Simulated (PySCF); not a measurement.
Calculation: PySCF with B3LYP-D3(BJ)/def2-TZVP // PBE0-D4/def2-TZVP. Gas-phase values, no solvent. B3LYP has the VWN-RPA correlation part, as in Gaussian. 

Reference species (SMILES): `N#C[SiH2]Cl` (neutral, multiplicity 1).

The HOMO is -9.42 eV. The HOMO–LUMO gap is 7.84 eV.

Changed species: `Cl[SiH2]Br` (X = bromo; the reference has X = cyano).

Problem. Give the shifts of the HOMO and HOMO–LUMO gap.

Solution. the HOMO increases by 0.97 eV, to -8.45 eV; the HOMO–LUMO gap increases by 0.06 eV, to 7.90 eV.
